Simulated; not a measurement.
C2HCl2Ga⁺, that is GaCl2(CCH) with one electron fewer. The state is a doublet with charge 1. Geometry r2SCAN-D4/def2-SVP, that of the neutral singlet; atoms count from 1.

| atom | x (Å) | y (Å) | z (Å) |
| --- | --- | --- | --- |
| Ga1 | 0.248 | 1.008 | 0.502 |
| Cl2 | -0.002 | 2.858 | -0.522 |
| Cl3 | 0.977 | 1.123 | 2.499 |
| C4 | -0.154 | -0.638 | -0.315 |
| C5 | -0.419 | -1.705 | -0.848 |
| H6 | -0.651 | -2.646 | -1.316 |

(1) Estimate the Mulliken populations from the PBE0/def2-TZVP orbitals of the program.

(2) Where does the spin sit?

(3) And the Mayer bond orders between heavy atoms (over 0.3)?

## Answers

(1) 
```
atom  charge (e)  spin (α − β)
 Ga1        0.68         -0.05
 Cl2        0.01          0.23
 Cl3        0.01          0.23
  C4       -0.06          0.27
  C5        0.09          0.32
  H6        0.27         -0.01
```
Mulliken values depend strongly on the basis.

(2) Summed by element: Ga -0.05, Cl 0.47, C 0.59, H -0.01, of 1 unpaired in all. Largest on single atoms: C5 0.32, C4 0.27, Cl2 0.23.

(3) Ga1–Cl2 1.15 (2.13 Å); Ga1–Cl3 1.15 (2.13 Å); Ga1–C4 0.98 (1.88 Å); C4–C5 2.25 (1.22 Å).
